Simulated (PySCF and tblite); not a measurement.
The numbers below are computed, except where a source is named.
C₅H₇F₃, numbered as in [CH2:1]=[CH:2][CH2:3][CH2:4][C:5]([F:6])([F:7])[F:8].

Level: PBE0-D3(BJ)/def2-TZVP//PBE0-D3(BJ)/def2-SVP, thermal terms from GFN2-xTB, symmetry numbers and mirror pairs counted. Conformers within 4 kcal/mol (GFN2-xTB free energy) were kept, 7 at most. Of two unlike H on one atom, a is the less shielded (PBE0/pcSseg-1). (PySCF 2.14, tblite 0.8.)

An NOE distance is ⟨r⁻⁶⟩^(−1/6) over all pairs of like atoms and, for the average, over conformers.

Torsions listed: C1–C2–C3–C4, C2–C3–C4–C5. Of a mirror pair one member is shown.

```csv
conformer,shape,weight %
1,"119°, 179°",59.2
2,"2°, -178°",24.4
3,"-116°, -70°",9.0
4,"-125°, 68°",6.3
```

Not shown: 1 more, 1.2 % in all.

Problem. Which H–H contacts under 3.5 Å would NOEs report (pairs on one atom left out) at 298.15 K?

Solution. 
| pair | in 1 (Å) | in 2 (Å) | in 3 (Å) | in 4 (Å) | average (Å) |
| --- | --- | --- | --- | --- | --- |
| H1b ··· H2 | 2.44 | 2.42 | 2.43 | 2.44 | 2.43 |
| H2 ··· H3 | 2.75 | 2.51 | 2.74 | 2.76 | 2.67 |
| H3 ··· H4 | 2.71 | 2.71 | 2.57 | 2.57 | 2.68 |
| H1a ··· H3 | 2.69 | 3.61 | 2.67 | 2.69 | 2.80 |
| H1a ··· H4 | 4.03 | 2.44 | 4.00 | 4.65 | 3.00 |
| H2 ··· H4 | 2.86 | 3.85 | 3.46 | 2.93 | 3.02 |
| H1a ··· H2 | 3.09 | 3.09 | 3.09 | 3.09 | 3.09 |

Longer pairs under the limit may be missing.

Problem. Which contact betrays a minor conformer?

Solution. H1a ··· H4: 4.03 Å in the leading conformer but 3.00 Å on average, because conformer 2 (24.4 %) brings it to 2.44 Å and r⁻⁶ weighs short distances heavily.

Problem. In a model where alignment follows shape alone (order matrix 0.002 × (3G/tr G − 1)/2, G the second moments of the atom positions; splitting J + 2D), what are the one-bond C–H dipolar couplings D?

Solution. H1b -18.9 Hz (-19.5 in conformer 1), H1a 9.3 Hz (13.6 in conformer 1), H2 8.6 Hz (13.3 in conformer 1), H3 12.2 Hz (13.3 in conformer 1), H4 12.3 Hz (13.7 in conformer 1).

Time and hardware: the run behind this (15 atoms in its input) needed 6 min of wall time on one thread of Intel Xeon 6975P-C. The host was shared with other jobs, which can slow a run.
